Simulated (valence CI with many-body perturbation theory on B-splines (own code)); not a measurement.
Which ion has this spectrum?

A relativistic CI+MBPT calculation for an atom or ion with 15 electrons gives these levels (eV):

```
  J  Parity       E     g
3/2     odd     0.0  1.31
3/2    even   358.5  0.77
5/2    even   769.0  1.17
3/2     odd  1948.6  1.44
5/2     odd  1964.3  1.17
1/2     odd  1989.2  0.62
5/2    even  2258.5  1.41
3/2    even  2288.5  1.07
5/2    even  2299.7  0.96
1/2    even  2301.0  1.11
1/2    even  2309.1  1.01
3/2    even  2311.4  0.94
7/2    even  2316.6  0.99
5/2    even  2369.7  1.12
```

The energies are calculated, and their last digits are not significant.

**Question.** Which is it?
A. Db90+
B. Md86+
C. Sg91+
D. Rf89+

**Answer.** D. Rf89+, ground level (3s^2 3p1/2^2 3p3/2) J=3/2.

Run time: a run of the calculation behind this took 2.4 min on one thread of Arm Neoverse V2. The host was shared with other jobs.
